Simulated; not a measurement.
Values are calculated unless marked as measured or tabulated.
Species: Fr II. Configuration: [Xe] 4f14 5d10 6p6 5f2 (not the ground configuration).

Level of theory: scalar-relativistic Kohn-Sham, SCAN, spin-polarised, spherical densities, finite nucleus; open shells are filled with parallel spins first (spin-orbit coupling, left out, can overturn this in heavy ions); meta-GGA in the generalised Kohn-Sham scheme; Fermi nuclear charge, rms radius 5.6951 fm (a radial shooting solver on a logarithmic mesh with Libxc functionals).

Energy parts (Ry):
total: -48498.6227
kinetic: 55790.9157
electron-nucleus: -121699.2514
Hartree: 18267.4013
exchange-correlation: -857.6883

Orbitals (lengths in bohr, moments of r in powers of bohr; r(max) is where P^2 peaks):
| orbital | occ. | eigenvalue (Ry) | <r^4> | r(max) |
|---|---|---|---|---|
| 1s down | 1 | -7455.555 | 2.626e-07 | 0.008953 |
| 1s up | 1 | -7455.555 | 2.626e-07 | 0.008953 |
| 2s down | 1 | -1367.235 | 0.00003688 | 0.05249 |
| 2s up | 1 | -1367.235 | 0.00003688 | 0.05249 |
| 2p down | 3 | -1156.015 | 0.00003196 | 0.04426 |
| 2p up | 3 | -1156.015 | 0.00003196 | 0.04426 |
| 3s up | 1 | -339.1033 | 0.001307 | 0.1481 |
| 3s down | 1 | -339.1008 | 0.001307 | 0.1481 |
| 3p up | 3 | -279.2851 | 0.001506 | 0.1495 |
| 3p down | 3 | -279.2824 | 0.001506 | 0.1495 |
| 3d up | 5 | -222.6523 | 0.001162 | 0.1223 |
| 3d down | 5 | -222.6501 | 0.001162 | 0.1223 |
| 4s up | 1 | -83.35715 | 0.02735 | 0.3316 |
| 4s down | 1 | -83.35505 | 0.02735 | 0.3316 |
| 4p up | 3 | -63.69514 | 0.03720 | 0.3516 |
| 4p down | 3 | -63.69317 | 0.03720 | 0.3516 |
| 4d up | 5 | -42.27333 | 0.04832 | 0.3560 |
| 4d down | 5 | -42.27106 | 0.04832 | 0.3560 |
| 4f up | 7 | -19.10936 | 0.06430 | 0.3147 |
| 4f down | 7 | -19.10569 | 0.06427 | 0.3147 |
| 5s up | 1 | -17.53089 | 0.5634 | 0.7045 |
| 5s down | 1 | -17.52666 | 0.5623 | 0.7046 |
| 5p up | 3 | -11.73823 | 0.9419 | 0.7830 |
| 5p down | 3 | -11.72761 | 0.9371 | 0.7827 |
| 5d up | 5 | -5.27676 | 2.289 | 0.9034 |
| 5d down | 5 | -5.24700 | 2.272 | 0.9023 |
| 6p up | 3 | -1.69206 | 39.21 | 1.878 |
| 6p down | 3 | -1.65331 | 38.62 | 1.897 |
| 5f up | 2 | -0.21188 | 961.0 | 1.670 |

The highest occupied level is 5f up at -2.883 eV. The spin density at the nucleus is -2.434 e/bohr^3 (1s 0.015, 2s -0.108, 3s -0.809, 4s 0.491, 5s -2.023). Summed over all electrons, <r^2> = 91.77 bohr^2, which gives a Langevin (diamagnetic) susceptibility term of -72.7 x 10^-6 cm^3/mol.

The calculation behind this took 0.37 s on one thread (processor not recorded).
